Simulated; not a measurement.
Values are calculated unless marked as measured or tabulated.
Zr III, configuration [Kr] 4d2.

Code: a radial shooting solver on a logarithmic mesh with Libxc functionals. Model: Dirac Kohn-Sham, BLYP, spin-unpolarised, spherical densities, point nucleus; open shells are shared between the two j in proportion to 2j + 1.

Energy parts (Ry):
| part | energy |
|---|---|
| total | -7197.45756 |
| kinetic | 7438.45740 |
| electron-nucleus | -17328.17015 |
| Hartree | 2920.78585 |
| exchange-correlation | -228.53066 |

Orbitals (lengths in bohr, moments of r in powers of bohr):
| orbital | occ. | eigenvalue (Ry) | <r^2> | <r> |
|---|---|---|---|---|
| 1s1/2 | 2 | -1310.889 | 0.001852 | 0.03706 |
| 2s1/2 | 2 | -182.5203 | 0.03111 | 0.1623 |
| 2p1/2 | 2 | -167.1920 | 0.02359 | 0.1386 |
| 2p3/2 | 4 | -160.8772 | 0.02498 | 0.1430 |
| 3s1/2 | 2 | -30.78266 | 0.2411 | 0.4584 |
| 3p1/2 | 2 | -25.07801 | 0.2416 | 0.4551 |
| 3p3/2 | 4 | -24.07259 | 0.2527 | 0.4656 |
| 3d3/2 | 4 | -14.00861 | 0.2457 | 0.4505 |
| 3d5/2 | 6 | -13.82494 | 0.2495 | 0.4541 |
| 4s1/2 | 2 | -5.06083 | 1.663 | 1.211 |
| 4p1/2 | 2 | -3.52720 | 2.068 | 1.343 |
| 4p3/2 | 4 | -3.39513 | 2.164 | 1.373 |
| 4d3/2 | 0.8 | -1.27447 | 4.857 | 2.018 |
| 4d5/2 | 1.2 | -1.26319 | 4.933 | 2.034 |

The highest occupied level is 4d5/2 at -17.187 eV. Summed over all electrons, <r^2> = 30.59 bohr^2, which gives a Langevin (diamagnetic) susceptibility term of -24.2 x 10^-6 cm^3/mol. For comparison, the ionisation energy in NIST's Atomic Spectra Database is 23.170 eV (semi-empirical). In exact Kohn-Sham theory the highest level is minus the ionisation energy, but local and semilocal functionals leave it too shallow, through self-interaction and a potential that decays too fast; potentials with the right tail come closer. The density falls to 0.001 e/bohr^3 at r = 3.67 bohr.

Beside tabulated values, note that spin-unpolarised runs miss the spin-polarisation part of the exchange energy of open shells.

The calculation behind this took 0.09 s of wall time on one thread (processor not recorded).
